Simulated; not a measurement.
Input (B3LYP-D3(BJ)/def2-TZVP):

Input:
```yaml
crystal:
  periodic: [false, false, false]
  atoms:
    - {symbol: B, position_ang: [-0.36446859, 0.14467603, -0.00729547]}
    - {symbol: N, position_ang: [0.98507056, 0.15936511, 0.03432625]}
    - {symbol: H, position_ang: [-1.11649225, -0.86404514, -0.06423478]}
    - {symbol: H, position_ang: [-0.98385293, 1.19934303, 0.00804734]}
    - {symbol: H, position_ang: [1.43817165, -0.76342962, 0.01844911]}
basis:
  gaussian:
    orbitals: def2-TZVP
hamiltonian:
  xc: b3lyp
  dispersion: d3bj
total_charge: -1
relax: {f_tol: 0.002, max_steps: 150}
```

Output:

```
Functional definition: B3LYP
integrals: 0.01 GiB planned
456 factors; their error is unknown
mean field: 0.16 GiB planned
mean field evaluation 1: about -2215.3846 eV, gradient 2.2e1 eV
mean field evaluation 2: about -2213.4103 eV, gradient 3.8e1 eV
mean field evaluation 4: about -2216.6011 eV, gradient 1.6e0 eV
mean field evaluation 8: about -2216.6100 eV, gradient 1.7e-2 eV
mean field evaluation 16: about -2216.6083 eV, gradient 1.2e-5 eV
mean field -2216.60829411 eV, -81.4588523375 hartree, gradient 1.2e-5 eV, S^2 0.000000; 0 other end points of the search recorded, 0 dependent functions left out
the calculation of the forces begins
reference -2216.60851253 eV, -81.4588603641 hartree; 8, 8 occupied and 72, 72 virtual orbitals, 456 factors
relax step   1: F+E_penalty+E_count = -2216.68677248 eV  Δ(F+E_penalty+E_count) = +0.000e0 eV  max|allowed force component| = 1.060e0 eV/Å  Δτ_max = 0.0000 Å  (25 SCF iters, accepted)
these checks for a lower state are left out or cut short: starts, cluster_reference, orbital_swaps, neighbouring_geometries, increment
integrals: 0.01 GiB planned
456 factors; their error is unknown
mean field: 0.16 GiB planned
mean field -2216.62259326 eV, -81.4593778216 hartree, gradient 2.4e-5 eV, S^2 0.000000; 0 other end points of the search recorded, 0 dependent functions left out
the calculation of the forces begins
reference -2216.62281092 eV, -81.4593858203 hartree; 8, 8 occupied and 72, 72 virtual orbitals, 456 factors
relax step   2: F+E_penalty+E_count = -2216.70107252 eV  Δ(F+E_penalty+E_count) = -1.430e-2 eV  max|allowed force component| = 4.520e-1 eV/Å  Δτ_max = 0.0169 Å  (29 SCF iters, accepted)
these checks for a lower state are left out or cut short: starts, cluster_reference, orbital_swaps, neighbouring_geometries, increment
integrals: 0.01 GiB planned
456 factors; their error is unknown
mean field: 0.16 GiB planned
mean field -2216.62817536 eV, -81.4595829601 hartree, gradient 2.6e-5 eV, S^2 0.000000; 0 other end points of the search recorded, 0 dependent functions left out
the calculation of the forces begins
reference -2216.62839206 eV, -81.4595909235 hartree; 8, 8 occupied and 72, 72 virtual orbitals, 456 factors
relax step   3: F+E_penalty+E_count = -2216.70673835 eV  Δ(F+E_penalty+E_count) = -5.666e-3 eV  max|allowed force component| = 1.116e-1 eV/Å  Δτ_max = 0.0323 Å  (29 SCF iters, accepted)
these checks for a lower state are left out or cut short: starts, cluster_reference, orbital_swaps, neighbouring_geometries, increment
integrals: 0.01 GiB planned
456 factors; their error is unknown
mean field: 0.16 GiB planned
mean field evaluation 32: about -2216.6292 eV, gradient 2.5e-4 eV
mean field -2216.62825477 eV, -81.4595858781 hartree, gradient 2.6e-5 eV, S^2 0.000000; 0 other end points of the search recorded, 0 dependent functions left out
the calculation of the forces begins
reference -2216.62847159 eV, -81.4595938464 hartree; 8, 8 occupied and 72, 72 virtual orbitals, 456 factors
relax step   4: F+E_penalty+E_count = -2216.70682648 eV  Δ(F+E_penalty+E_count) = -8.813e-5 eV  max|allowed force component| = 1.153e-1 eV/Å  Δτ_max = 0.0035 Å  (29 SCF iters, accepted)
these checks for a lower state are left out or cut short: starts, cluster_reference, orbital_swaps, neighbouring_geometries, increment
integrals: 0.01 GiB planned
456 factors; their error is unknown
mean field: 0.16 GiB planned
mean field -2216.62477133 eV, -81.4594578643 hartree, gradient 6.6e-6 eV, S^2 0.000000; 0 other end points of the search recorded, 0 dependent functions left out
the calculation of the forces begins
reference -2216.62498785 eV, -81.4594658212 hartree; 8, 8 occupied and 72, 72 virtual orbitals, 456 factors
relax step   5: F+E_penalty+E_count = -2216.70339703 eV  Δ(F+E_penalty+E_count) = +3.429e-3 eV  max|allowed force component| = 1.960e-1 eV/Å  Δτ_max = 0.0316 Å  (30 SCF iters, rejected (line search))
these checks for a lower state are left out or cut short: starts, cluster_reference, orbital_swaps, neighbouring_geometries, increment
integrals: 0.01 GiB planned
456 factors; their error is unknown
mean field: 0.16 GiB planned
mean field -2216.62951156 eV, -81.4596320644 hartree, gradient 2.6e-5 eV, S^2 0.000000; 0 other end points of the search recorded, 0 dependent functions left out
the calculation of the forces begins
reference -2216.62972820 eV, -81.4596400257 hartree; 8, 8 occupied and 72, 72 virtual orbitals, 456 factors
relax step   6: F+E_penalty+E_count = -2216.70811020 eV  Δ(F+E_penalty+E_count) = -1.284e-3 eV  max|allowed force component| = 1.484e-2 eV/Å  Δτ_max = 0.0104 Å  (29 SCF iters, accepted)
these checks for a lower state are left out or cut short: starts, cluster_reference, orbital_swaps, neighbouring_geometries, increment
integrals: 0.01 GiB planned
456 factors; their error is unknown
mean field: 0.16 GiB planned
mean field -2216.62952950 eV, -81.4596327237 hartree, gradient 1.7e-5 eV, S^2 0.000000; 0 other end points of the search recorded, 0 dependent functions left out
the calculation of the forces begins
reference -2216.62974615 eV, -81.4596406856 hartree; 8, 8 occupied and 72, 72 virtual orbitals, 456 factors
relax step   7: F+E_penalty+E_count = -2216.70812475 eV  Δ(F+E_penalty+E_count) = -1.455e-5 eV  max|allowed force component| = 7.180e-3 eV/Å  Δτ_max = 0.0010 Å  (20 SCF iters, accepted)
these checks for a lower state are left out or cut short: starts, cluster_reference, orbital_swaps, neighbouring_geometries, increment
integrals: 0.01 GiB planned
456 factors; their error is unknown
mean field: 0.16 GiB planned
mean field -2216.62953416 eV, -81.4596328950 hartree, gradient 5.2e-5 eV, S^2 0.000000; 0 other end points of the search recorded, 0 dependent functions left out
the calculation of the forces begins
reference -2216.62975081 eV, -81.4596408567 hartree; 8, 8 occupied and 72, 72 virtual orbitals, 456 factors
relax step   8: F+E_penalty+E_count = -2216.70812713 eV  Δ(F+E_penalty+E_count) = -2.382e-6 eV  max|allowed force component| = 5.500e-4 eV/Å  Δτ_max = 0.0005 Å  (18 SCF iters, accepted)
integrals: 0.01 GiB planned
456 factors; their error is unknown
mean field: 0.16 GiB planned
mean field evaluation 64: about -2215.4681 eV, gradient 2.1e1 eV
mean field -2216.62953416 eV, -81.4596328950 hartree, gradient 5.2e-5 eV, S^2 0.000000; 1 other end points of the search recorded, 0 dependent functions left out
the calculation of the forces begins
reference -2216.62975081 eV, -81.4596408567 hartree; 8, 8 occupied and 72, 72 virtual orbitals, 456 factors
Total energy: -2216.70834378 eV, -81.4625290949 hartree
Atom 0 at    -0.360728     0.150277    -0.007271 Å, force     0.000029    -0.000014    -0.000023 eV/Å
Atom 1 at     1.008192     0.169752     0.035810 Å, force    -0.000282     0.000550     0.000035 eV/Å
Atom 2 at    -1.071741    -0.865883    -0.062949 Å, force    -0.000127     0.000036     0.000010 eV/Å
Atom 3 at    -1.002903     1.202636     0.007648 Å, force     0.000188    -0.000174    -0.000000 eV/Å
Atom 4 at     1.385609    -0.780872     0.016054 Å, force     0.000191    -0.000398    -0.000021 eV/Å
Dipole moment:     0.081748    -0.294639    -0.007215 e Å
```
